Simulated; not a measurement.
`CN([SiH2]F)[SiH](O)O` + `C[SiH](O)O` → `C[SiH](O)O[SiH](O)O` + `CN[SiH2]F`  (ligand exchange at the Si–N bond)

Computed with an electronic-structure code on PBE0-D4/def2-TZVP structures; ΔE is electronic, products minus reactants. CCSD(T)/CBS is the MP2 limit (def2-TZVPP, def2-QZVPP) plus CCSD(T) − MP2 in def2-TZVPP, frozen cores. DFT in def2-TZVPP. B3LYP here is the variant with VWN-RPA as its local correlation; programs differ in this. Each species was taken in one conformer, which may not be the lowest.

`CN([SiH2]F)[SiH](O)O`:

Z-matrix (Å, degrees):
```
C
N 1 1.463
H 1 1.094 2 111.7
H 1 1.094 2 110.9 3 120.3
H 1 1.092 2 110.8 3 -120.3
Si 2 1.707 1 121.3 3 105.8
Si 2 1.728 1 117.7 3 -77.3
F 6 1.611 2 110.4 1 116.8
H 6 1.479 2 113.5 1 -126.3
H 6 1.482 2 108.2 1 -0.9
O 7 1.639 2 106.6 1 -168.9
O 7 1.631 2 114.6 1 71.9
H 7 1.478 2 108.7 1 -44.5
H 11 0.960 7 118.4 2 53.5
H 12 0.959 7 117.9 2 70.1
```

`C[SiH](O)O`:

```xyz
10

C     0.111    0.135   -1.345
Si    0.309   -0.076    0.484
O    -0.342    1.282    1.150
O    -0.405   -1.448    1.049
H    -0.942    0.262   -1.612
H     0.650    1.020   -1.690
H     0.498   -0.735   -1.881
H     1.725   -0.239    0.899
H    -0.272    1.381    2.101
H    -1.332   -1.581    0.846
```

`C[SiH](O)O[SiH](O)O`:

```xyz
15

C     1.381    1.924    1.281
Si    0.946    0.227    0.698
O     0.215   -0.577    1.924
O    -0.093    0.328   -0.585
Si   -1.250   -0.592   -1.237
O    -1.565   -1.785   -0.150
O    -0.796   -1.355   -2.609
H     2.060    1.871    2.136
H     0.484    2.466    1.590
H     1.874    2.491    0.488
H     2.147   -0.508    0.220
H    -0.360   -1.298    1.649
H    -2.428    0.260   -1.495
H    -1.906   -2.610   -0.498
H    -0.709   -0.841   -3.412
```

`CN[SiH2]F`:

```xyz
10

C     0.931    0.656   -0.827
N    -0.259   -0.123   -0.555
Si   -0.847   -0.515    0.983
F    -0.040   -1.682    1.735
H     1.806    0.036   -1.054
H     0.771    1.343   -1.664
H     1.177    1.263    0.047
H    -0.596   -0.644   -1.349
H    -2.234   -1.008    0.829
H    -0.709    0.674    1.855
```

CCSD(T)/CBS gives -69.8 kJ/mol.

**Question.** Another level gave -67.1 kJ/mol. Which?
A. PBE0-D4/def2-TZVPP
B. B3LYP/def2-TZVPP
C. HF/def2-TZVPP
D. CCSD/def2-TZVPP

**Answer.** A. PBE0-D4 -67.1, B3LYP -77.9, CCSD/def2-TZVPP -72.2, HF/def2-TZVPP -88.9 kJ/mol.

Largest T1 diagnostic among the species: 0.012.

In def2-TZVPP, CCSD(T) changes the Hartree–Fock value by +20.0 kJ/mol (the triples alone add +3.3 kJ/mol) and MP2 changes it by +21.7 kJ/mol. From PBE to PBE0 (25 % exact exchange), in def2-TZVPP and without D4, ΔE moves by −3.5 kJ/mol.

CCSD(T)/CBS has its own doubt, a few kJ/mol and more with outer-core shells, so smaller differences from it don't rank the levels.

Wall-clock times of runs on species here (10 to 15 atoms): PBE0-D4/def2-TZVPP single point (4 runs), 1.9 to 15 s each on 2 threads, plus one NVIDIA H100 GPU for 2 of the runs; CCSD(T)/def2-TZVPP single point (4 runs), 11 to 39 s each on 2 threads, plus one NVIDIA H100 GPU for 3 of the runs; MP2/def2-QZVPP single point (4 runs), 4.4 to 23 s each on 2 threads, plus one NVIDIA H100 GPU for 2 of the runs; PBE0-D4/def2-TZVP relaxation (4 runs), 21 to 42 s each on 2 threads, plus one NVIDIA H100 GPU for 2 of the runs; PBE0-D4/def2-TZVP vibrational analysis (2 runs), 1.9 to 3.2 min each on 2 threads. The processor was AMD EPYC 7R13 (where recorded). Some hosts and some GPUs were shared, so the times are rough. The program was a development build.
